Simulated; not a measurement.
Born–Oppenheimer molecular dynamics of CuHS (3 atoms, charge 0, multiplicity 1). It starts from a relaxed structure.

Theory: RKS PBE0/def2-SVP.

```yaml
ensemble: NVT, Langevin thermostat
time_step: 0.5 fs
steps_asked: 100
set_temperature: 400 K
friction: 0.02 /fs
seed: 995202
```

Frames 1 fs apart, positions in Å, forces in eV/Å.

Velocities at 0.0 fs (Å/ps):

```
S 1.27 -1.01 4.22
Cu -0.60 0.82 -2.48
H -2.45 -19.46 22.18
```

```xyz
3
Properties=species:S:1:pos:R:3:forces:R:3 time_fs=0.0 energy_less_start_eV=0.000 T=267
S -0.518 0.578 -0.233 0.00 0.01 0.00
Cu 1.308 0.074 0.729 0.00 0.00 0.00
H -0.800 -0.717 -0.509 -0.01 -0.01 0.00
3
Properties=species:S:1:pos:R:3:forces:R:3 time_fs=1.0 energy_less_start_eV=0.001 T=204
S -0.517 0.578 -0.230 -0.10 -0.23 -0.07
Cu 1.307 0.075 0.726 0.06 -0.01 0.03
H -0.805 -0.731 -0.486 0.04 0.24 0.04
3
Properties=species:S:1:pos:R:3:forces:R:3 time_fs=2.0 energy_less_start_eV=0.005 T=205
S -0.516 0.577 -0.227 -0.18 -0.41 -0.12
Cu 1.306 0.077 0.723 0.10 -0.02 0.05
H -0.809 -0.743 -0.463 0.08 0.43 0.07
3
Properties=species:S:1:pos:R:3:forces:R:3 time_fs=3.0 energy_less_start_eV=0.008 T=222
S -0.515 0.577 -0.224 -0.24 -0.51 -0.15
Cu 1.306 0.078 0.720 0.14 -0.02 0.07
H -0.812 -0.751 -0.439 0.10 0.53 0.07
3
Properties=species:S:1:pos:R:3:forces:R:3 time_fs=4.0 energy_less_start_eV=0.009 T=254
S -0.516 0.577 -0.221 -0.27 -0.53 -0.16
Cu 1.306 0.079 0.717 0.18 -0.03 0.09
H -0.816 -0.755 -0.415 0.10 0.56 0.07
3
Properties=species:S:1:pos:R:3:forces:R:3 time_fs=5.0 energy_less_start_eV=0.009 T=261
S -0.517 0.577 -0.218 -0.29 -0.50 -0.15
Cu 1.305 0.081 0.714 0.21 -0.03 0.11
H -0.816 -0.757 -0.390 0.08 0.52 0.05
3
Properties=species:S:1:pos:R:3:forces:R:3 time_fs=6.0 energy_less_start_eV=0.009 T=248
S -0.519 0.576 -0.214 -0.29 -0.44 -0.15
Cu 1.305 0.082 0.711 0.24 -0.03 0.12
H -0.819 -0.757 -0.364 0.06 0.46 0.03
3
Properties=species:S:1:pos:R:3:forces:R:3 time_fs=7.0 energy_less_start_eV=0.006 T=215
S -0.521 0.576 -0.211 -0.27 -0.25 -0.13
Cu 1.304 0.083 0.708 0.26 -0.03 0.13
H -0.825 -0.750 -0.340 0.01 0.27 0.00
3
Properties=species:S:1:pos:R:3:forces:R:3 time_fs=8.0 energy_less_start_eV=0.006 T=209
S -0.523 0.575 -0.208 -0.20 0.14 -0.10
Cu 1.304 0.084 0.706 0.28 -0.03 0.14
H -0.830 -0.736 -0.316 -0.09 -0.11 -0.04
3
Properties=species:S:1:pos:R:3:forces:R:3 time_fs=9.0 energy_less_start_eV=0.011 T=163
S -0.524 0.574 -0.205 -0.12 0.54 -0.08
Cu 1.303 0.085 0.705 0.31 -0.03 0.15
H -0.837 -0.722 -0.293 -0.19 -0.50 -0.07
3
Properties=species:S:1:pos:R:3:forces:R:3 time_fs=10.0 energy_less_start_eV=0.017 T=120
S -0.526 0.573 -0.201 -0.08 0.77 -0.08
Cu 1.303 0.086 0.703 0.33 -0.04 0.16
H -0.842 -0.714 -0.276 -0.25 -0.74 -0.08
3
Properties=species:S:1:pos:R:3:forces:R:3 time_fs=11.0 energy_less_start_eV=0.017 T=139
S -0.527 0.573 -0.198 -0.10 0.72 -0.10
Cu 1.303 0.086 0.701 0.35 -0.04 0.17
H -0.844 -0.717 -0.262 -0.25 -0.69 -0.07
```

Of the whole run (50 fs, mean temperature of the second half 200 K): The mean temperature of the second half is 50 % below the set value. A run of 0.05 ps of so small a system gives no equilibrium averages.

Run time: 4.3 min on 1 CPU thread of a shared host.
